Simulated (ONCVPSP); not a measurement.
Hardness and transferability of assorted potentials

Generated with ld1.x 7.5 (TM, RRKJ, ultrasoft, PAW), atompaw 4.2 or ONCVPSP 4.0.1. The cutoff is in Ry: for ld1.x and atompaw files where the sum of valence levels is converged to 10 mRy in a Bessel basis, for ONCV files where the hardest occupied wave has 1 mHa per electron of residual kinetic energy. The error is the largest all-electron minus pseudo excitation energy over each file’s own test configurations (ionisations up to +4, promotions, holes and added fractions of an electron), all of which were solved. The labels leave out finer settings (local radius, basis sizes, second energies), which also bear on the numbers. Spin-polarised tests are not counted. The rows are a selection from randomly drawn settings: files with unsolved tests, undetermined cutoffs or missed reference levels are left out.

A true bound ghost makes a file unfit for plane-wave use even where its test errors are small: the radial tests pick states by their node count and pass the ghost by.

```csv
element,potential,cutoff (Ry),largest error (meV),bound ghosts
P,"ONCV, PBE, scalar-relativistic, rc 0.75/0.80/0.72 (spd), local d, core correction yes, reference 2s2 2p6 3s2 3p3, qcut 16.2/20.4/11.7, projectors 2/2/0",288,+283,none
Ba,"ONCV, BLYP, fully relativistic, rc 2.60/2.45/1.95 (spd), local smoothed, core correction no, reference 5s2 5p6 6s2, qcut 3.7/4.7/5.8, projectors 2/2/1",13,+1.8,none
Am,"ONCV, PBEsol, scalar-relativistic, rc 2.45/2.30/2.20 (spd), local d, core correction yes, reference 6s2 6p6 7s2, qcut 4.2/5.3/5.2, projectors 3/2/0",19,-70,none
```

(1) Fill in the row for Sc: ONCV, PBEsol, scalar-relativistic, rc 2.00/1.95/1.90 (spd), local smoothed, core correction yes, reference 3s2 3p6 3d1 4s1 4p1, qcut 7.1/6.4/8.2, projectors 2/2/2.

(2) Fill in the row for Tc: ONCV, LDA (Perdew-Wang 92), fully relativistic, rc 2.00/1.10/1.35 (spd), local smoothed, core correction no, reference 4s2 4p6 4d5 5s1, qcut 5.1/6.3/8.2, projectors 3/3/2.

(3) Fill in the row for Pd: ONCV, PW91, scalar-relativistic, rc 1.40/1.10/1.75/1.85 (spdf), local smoothed, core correction yes, reference 4s2 4p6 4d9 5s1, qcut 7.1/6.2/8.3/7, projectors 3/2/2/2.

Answers

(1) cutoff 49 Ry, largest error -1.9 meV, bound ghosts: none.

(2) cutoff 311 Ry, largest error -2.0 meV, bound ghosts: p3/2, p1/2.

(3) cutoff 292 Ry, largest error -2.7 meV, bound ghosts: d.

Cost: 6 timed runs behind this needed 2.9 to 12 s of wall time each (median 5.3 s), on one thread (processor not recorded).
